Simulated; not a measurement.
`C[S][SbH][CH3]` + `C[O][In]([OH])[SH]` → `C[O][In]([SH])[O]C` + `[CH3][SbH][SH]`  (substitution at a C–S bond)

Calculated with an electronic-structure code (gas phase, PBE0-D4/def2-TZVP geometries, no zero-point term in ΔE). CCSD(T)/CBS is the MP2 limit (def2-TZVPP, def2-QZVPP) plus CCSD(T) − MP2 in def2-TZVPP, frozen cores. DFT in def2-TZVPP. B3LYP here is the variant with VWN-RPA as its local correlation; programs differ in this. Elements past krypton have def2 core potentials. For In, Sb outer-core shells are correlated without core-valence functions, which leaves a few kJ/mol of doubt a bond. Each species was taken in one conformer, which may not be the lowest.

```csv
level,ΔE (eV)
PBE0-D4,0.52
B3LYP-D4,0.47
ωB97X-V,0.47
ωB97M-V,0.50
PBE,0.51
HF/def2-QZVPP,0.38
HF/CBS(def2),0.38
CCSD/CBS(def2),0.52
```

(1) What does CCSD(T)/CBS give? (Best estimate.)

Largest T1 diagnostic among the species: 0.016.

Answers

(1) The program gave: +0.54 eV. The listed levels differ from it by -0.02, -0.07, -0.07, -0.04, -0.03, -0.16, -0.16, -0.02 eV.

In def2-TZVPP, CCSD(T) changes the Hartree–Fock value by +0.11 eV (the triples alone add +0.02 eV) and MP2 changes it by +0.20 eV.

CCSD(T)/CBS has its own doubt, a few kJ/mol and more with outer-core shells, so smaller differences from it don't rank the levels.

Wall-clock times of runs on species here: PBE0-D4/def2-TZVP vibrational analysis (2 runs), 2.2 to 2.4 min each. They ran on 2 threads of AMD EPYC 7R13 or Arm Neoverse V1, plus one NVIDIA H100 GPU for one of the runs. Shared hosts and GPUs; development build.
